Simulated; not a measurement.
cis-Ni(CN)2(CO)2 (NiC4N2O2). Total charge 0; singlet. Geometry B3LYP-D4/def2-SVP, basis def2-TZVP.

| run | HOMO (eV) | LUMO (eV) |
| --- | --- | --- |
| A | -11.45 | -1.70 |
| B | -9.10 | -3.88 |
| C | -7.74 | -4.67 |
| D | -7.99 | -4.63 |
| E | -11.93 | -1.62 |

LC-ωPBE has ω = 0.4 bohr⁻¹. No other spin state of charge 0 was run. Another isomer (singlet) lies 0.22 eV lower at PBE0-D4/def2-TZVP; other spin states weren't run for this one.

Q: The runs used LC-ωPBE, PBE, PBE0, r2SCAN, ωB97X-V. Estimate which is which.

A: A ωB97X-V (range-separated); B PBE0 (25 % exact exchange); C PBE (0 % exact exchange); D r2SCAN (0 % exact exchange); E LC-ωPBE (range-separated). Exact exchange lowers occupied and raises empty levels; among semilocal functionals meta-GGAs tend to open the gap a little, and such runs are hard to tell apart. The gap grows from 3.06 eV (PBE) to 10.32 eV (LC-ωPBE). The restricted singlet is unstable towards broken spin symmetry in Hartree–Fock (as tested in another run); at ωB97X-V/def2-TZVP, PBE0-D4/def2-TZVP, PBE-D4/def2-TZVP, r2SCAN-D4/def2-TZVP and others this wasn't settled.

Run times: 5 timed runs behind this (inputs of 9 atoms) needed 2.5 to 7.5 s of wall time each (median 3.4 s), on 4 threads of Intel Xeon 6975P-C. The hosts were shared with other jobs. The program was a development build.
